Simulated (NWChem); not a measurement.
|  | SMILES | formula | geometry optimised at |
|---|---|---|---|
| A | C=C1CCO1 | C4H6O | B3LYP/6-31G* (spherical d) |
| B | C(O)CC#C | C4H6O | B3LYP/6-31G* (spherical d) |
| C | [AlH3] | AlH3 | PBE0-D3(BJ)/def2-TZVP |
| D | C1COCC=1 | C4H6O | B3LYP/6-31G* (spherical d) |

Problem. Rank by dipole moment, lowest first, as NWChem gives it at CAM-B3LYP/def2-TZVP. Flexible species stand in one conformer each, which need not be the lowest.

Solution. C (0.00 D), D (1.69 D), B (1.99 D), A (2.31 D)
